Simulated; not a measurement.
All-electron atom: Re5+ in [Xe] 4f14 5d1 6p1 (not the ground configuration).

All-electron calculation, scalar-relativistic Kohn-Sham, PBEsol, spin-polarised, spherical densities, finite nucleus; open shells are filled with parallel spins first (spin-orbit coupling, left out, can overturn this in heavy ions); Fermi nuclear charge, rms radius 5.3698 fm. Program: a radial shooting solver on a logarithmic mesh with Libxc functionals.

Energy parts (hartree):
total: -16678.5471
kinetic: 18423.1226
electron-nucleus: -41114.2215
Hartree: 6335.8780
exchange-correlation: -323.3261

Orbitals (lengths in bohr, moments of r in powers of bohr; <r^-3> diverges for s and p1/2):
orbital,occ.,eigenvalue (hartree),<r^2>,<r^-3>,<r>
1s up,1,-2634.100,0.0004483,-,0.01804
1s down,1,-2634.100,0.0004483,-,0.01804
2s up,1,-458.8003,0.006880,-,0.07624
2s down,1,-458.7971,0.006880,-,0.07624
2p up,3,-400.8641,0.005709,20790,0.06835
2p down,3,-400.8612,0.005709,20790,0.06835
3s up,1,-108.1014,0.04460,-,0.1975
3s down,1,-108.0999,0.04460,-,0.1975
3p up,3,-91.01005,0.04542,4661,0.1979
3p down,3,-91.00834,0.04542,4660,0.1979
3d up,5,-71.59711,0.03764,595.3,0.1793
3d down,5,-71.59459,0.03764,595.3,0.1793
4s up,1,-24.48779,0.2193,-,0.4407
4s down,1,-24.48427,0.2193,-,0.4407
4p up,3,-18.87874,0.2498,1091,0.4687
4p down,3,-18.87523,0.2498,1091,0.4687
4d up,5,-11.83366,0.2895,119.8,0.5000
4d down,5,-11.82940,0.2894,119.8,0.4999
5s up,1,-5.54320,1.164,-,1.020
5s down,1,-5.51382,1.157,-,1.017
5p up,3,-4.08954,1.520,177.2,1.163
5p down,3,-4.05171,1.507,179.2,1.158
4f up,7,-4.00616,0.4099,21.10,0.5761
4f down,7,-3.99862,0.4072,21.15,0.5746
5d up,1,-2.36367,2.567,13.01,1.503
5d down,0,-2.31007,2.523,13.32,1.490
6p up,1,-1.58513,7.343,39.16,2.571
6p down,0,-1.50682,7.256,39.79,2.555

The highest occupied level is 6p up at -43.134 eV. The configuration is held as typed, so some empty levels lie below it. Spin moment in Bohr magnetons: 2. The spin density at the nucleus is -7.670 e/bohr^3 (1s -0.367, 2s -0.443, 3s 0.128, 4s 0.554, 5s -7.541). The density falls to 0.001 e/bohr^3 at r = 3.68 bohr. Summed over all electrons, <r^2> = 32.65 bohr^2, which gives a Langevin (diamagnetic) susceptibility term of -25.9 x 10^-6 cm^3/mol.

Timing: the calculation behind this needed 0.27 s of wall time on one thread (processor not recorded).
